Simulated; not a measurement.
**Loss of H2O: C2H5OSi → C2H3Si + H2O**

Species: C2H5OSi `C=C[SiH2][O]`, doublet; C2H3Si `C#C[SiH2]`, doublet; H2O (water) `O`, singlet. 

Shapes, held fixed at every level: PBE0-D4/def2-TZVP. Flexible molecules stand in one conformer, not always the lowest. Programs: an electronic-structure code. The zero-point and thermal change to 298 K, harmonic and unscaled (PBE0-D4/def2-TZVP), is -8.5 kJ/mol.

(1) Estimate ΔH(298 K) of this reaction.

## Answers

(1) The highest level, CCSD(T)/CBS estimate, gives ΔH(298 K) = +105.7 kJ/mol; the levels span +92.3 to +140.6. The column of differences is taken from that level and isn't an error. No measured value is set beside it here. Spin contamination: C2H3Si (⟨S²⟩ up to 0.85). Open shells run unrestricted unless RO is named. The CBS estimate extrapolates MP2 from def2-TZVPP and def2-QZVPP and adds CCSD(T) − MP2 in the triple-zeta set, cores frozen.

```json
{"level": "SPW92/def2-TZVPP", "kind": "LDA", "ΔH(298 K) (kJ/mol)": "+128.4", "less CCSD(T)/CBS estimate": "+22.7"}
{"level": "r2SCAN-D4/def2-TZVPP", "kind": "meta-GGA", "ΔH(298 K) (kJ/mol)": "+130.1", "less CCSD(T)/CBS estimate": "+24.4"}
{"level": "r2SCAN0-D4/def2-TZVPP", "kind": "global hybrid", "ΔH(298 K) (kJ/mol)": "+140.3", "less CCSD(T)/CBS estimate": "+34.6"}
{"level": "wB97X-V/def2-TZVPP", "kind": "range-separated hybrid", "ΔH(298 K) (kJ/mol)": "+140.6", "less CCSD(T)/CBS estimate": "+34.9"}
{"level": "MP2/def2-SVP", "kind": "perturbation theory", "ΔH(298 K) (kJ/mol)": "+100.2", "less CCSD(T)/CBS estimate": "-5.5"}
{"level": "MP2/def2-TZVPP", "kind": "perturbation theory", "ΔH(298 K) (kJ/mol)": "+92.3", "less CCSD(T)/CBS estimate": "-13.4"}
{"level": "CCSD/def2-TZVPP", "kind": "coupled cluster or CI", "ΔH(298 K) (kJ/mol)": "+117.0", "less CCSD(T)/CBS estimate": "+11.3"}
{"level": "CCSD(T)/CBS estimate", "kind": "coupled cluster or CI", "ΔH(298 K) (kJ/mol)": "+105.7", "less CCSD(T)/CBS estimate": "0.0"}
```

Time and hardware: 21 of the runs behind this (inputs of 3 to 9 atoms) took 0.15 s to 3.3 min of wall time each (median 4.8 s), on 2 to 4 threads of Arm Neoverse V1 (where recorded). For example: CCSD(T)/def2-SVP single point (3 runs), 0.15 to 8.5 s each; r2SCAN-D4/def2-TZVPP single point (3 runs), 0.45 to 13 s each; wB97X-V/def2-TZVPP single point (3 runs), 0.5 to 25 s each; PBE0-D4/def2-TZVP vibrational analysis (3 runs), 0.8 to 92 s each. Each time covers all that its run computed. Some hosts were shared, and the program was a development build.
